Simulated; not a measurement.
Reactions of CH₆BFGe (`C[BH][GeH2][F]`).

Computed with an electronic-structure code on PBE0-D4/def2-TZVP structures; ΔE is electronic, products minus reactants. CCSD(T)/CBS adds triple-zeta CCSD(T) − MP2 to the extrapolated MP2 energy (def2 sets, frozen cores). This one scheme is used for every species. DFT in def2-TZVPP. For Ga, Ge outer-core shells are correlated without core-valence functions, which leaves a few kJ/mol of doubt a bond. Scalar relativity is left out up to krypton. One conformer a species, not always the lowest. Close contacts that the SMILES don't draw, and that count in the energies: S···Ga 2.84 Å in `[CH3][GaH][SiH2]S`.

| reaction | PBE0-D4 (kJ/mol) | r2SCAN-D4 (kJ/mol) | HF/CBS(def2) (kJ/mol) | CCSD(T)/CBS(def2) (kJ/mol) |
| --- | --- | --- | --- | --- |
| `C[BH][GeH2][F]` + `CC(N)=S` → `CNC(C)=S` + `[BH2][GeH2][F]` | 83 | 85 | 73 | 79 |
| `C[BH][GeH2][F]` + `[SiH3]CN[SiH2]Cl` → `CBNC[SiH3]` + `[F][GeH2][SiH2]Cl` | -103 | -100 | -86 | -94 |
| `C[BH][GeH2][F]` + SiH₄ → `C[BH][GeH2][SiH3]` + H–F | 20 | 32 | 72 | 25 |
| `C[BH][GeH2][F]` + `FC=C(F)F` → `F[BH][GeH2][F]` + `C/C(F)=C\F` | -174 | -175 | -188 | -186 |
| `C[BH][GeH2][F]` + `O[Si](Cl)(Cl)Cl` → `C[BH][GeH2][Cl]` + `O[Si](F)(Cl)Cl` | -74 | -76 | -85 | -78 |
| `C[BH][GeH2][F]` → `B[CH2][GeH2][F]` | -10 | -12 | -18 | -17 |
| `C[BH][GeH2][F]` → `B[CH](F)[GeH3]` | 150 | 151 | 176 | 157 |
| `C[BH][GeH2][F]` + `[CH3][GaH][SiH2]S` → `[CH3][GaH][GeH2][F]` + `CB[SiH2]S` | -11 | -8 | -35 | -10 |
| `C[BH][GeH2][F]` + `BS` → `BSBC` + `[F][GeH3]` | -75 | -76 | -83 | -76 |
| `C[BH][GeH2][F]` + `S[Si]Cl` → `[BH2][GeH2][F]` + `CS[Si]Cl` | 69 | 71 | 67 | 67 |

Largest T1 diagnostic: 0.016, for `CC(N)=S`.

Wall times of runs on species here (2 to 15 atoms): PBE0-D4/def2-TZVPP single point (26 runs), 0.15 to 6 s each on 2 to 4 threads; CCSD(T)/def2-TZVPP single point (26 runs), 0.25 s to 6 min each on 2 to 4 threads, plus one NVIDIA H100 GPU for one of the runs. They ran on various AMD EPYC, Arm Neoverse and Intel Xeon processors (where recorded). Some hosts and some GPUs were shared, so the times are rough. The program was a development build.
